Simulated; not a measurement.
No2+, configuration [Xe] 4f14 5d10 5f14 6p6 7p2 (not the ground configuration). Calculated with a radial shooting solver on a logarithmic mesh with Libxc functionals: Dirac Kohn-Sham, LDA (Slater exchange, Perdew-Wang correlation), spin-unpolarised, spherical densities, finite nucleus; open shells fill j = l - 1/2 first; Fermi nuclear charge, rms radius 5.9 fm (estimated from 0.836 A^(1/3) + 0.57 fm).

Radial electron density D(r) = 4 pi r^2 rho(r):

| r (bohr) | D(r) (e/bohr) |
|---|---|
| 0.0009286 | 37.60 |
| 0.00109 | 45.24 |
| 0.001279 | 54.08 |
| 0.001489 | 63.64 |
| 0.001747 | 74.91 |
| 0.00205 | 87.35 |
| 0.002406 | 100.7 |
| 0.002823 | 114.7 |
| 0.003287 | 128.0 |
| 0.003857 | 141.3 |
| 0.004527 | 153.0 |
| 0.005312 | 162.2 |
| 0.006184 | 167.7 |
| 0.007257 | 169.4 |
| 0.008516 | 166.9 |
| 0.009994 | 161.0 |
| 0.01173 | 153.6 |
| 0.01365 | 147.8 |
| 0.01602 | 145.9 |
| 0.0188 | 151.0 |
| 0.02206 | 163.3 |
| 0.02569 | 179.3 |
| 0.03014 | 194.8 |
| 0.03537 | 202.2 |
| 0.04151 | 197.3 |
| 0.04871 | 182.9 |
| 0.05671 | 169.2 |
| 0.06655 | 166.3 |
| 0.0781 | 178.7 |
| 0.09165 | 196.3 |
| 0.1067 | 200.5 |
| 0.1252 | 181.9 |
| 0.1469 | 151.2 |
| 0.1724 | 133.2 |
| 0.2023 | 139.1 |
| 0.2356 | 151.1 |
| 0.2764 | 144.6 |
| 0.3244 | 113.1 |
| 0.3807 | 77.20 |
| 0.4432 | 58.57 |
| 0.5201 | 55.39 |
| 0.6103 | 55.09 |
| 0.7162 | 48.40 |
| 0.8405 | 37.23 |
| 0.9785 | 27.25 |
| 1.148 | 19.34 |
| 1.347 | 13.37 |
| 1.581 | 8.525 |
| 1.841 | 5.016 |
| 2.16 | 2.689 |
| 2.535 | 1.566 |
| 2.975 | 1.096 |
| 3.491 | 0.7994 |
| 4.064 | 0.5160 |
| 4.769 | 0.2536 |
| 5.597 | 0.09102 |
| 6.568 | 0.02279 |
| 7.646 | 0.004202 |
| 8.973 | 0.0004544 |

D(r) has 5 maxima, at r = 0.00714, 0.0359, 0.103, 0.247, 0.568 bohr, and minima at 0.0155, 0.0634, 0.178, 0.504 bohr, inside which lie 2.14, 10.76, 30.31, 63.62 electrons.

The calculation behind this took 0.27 s (wall time) on one thread of Arm Neoverse N1. The host was shared, so the time is rough.
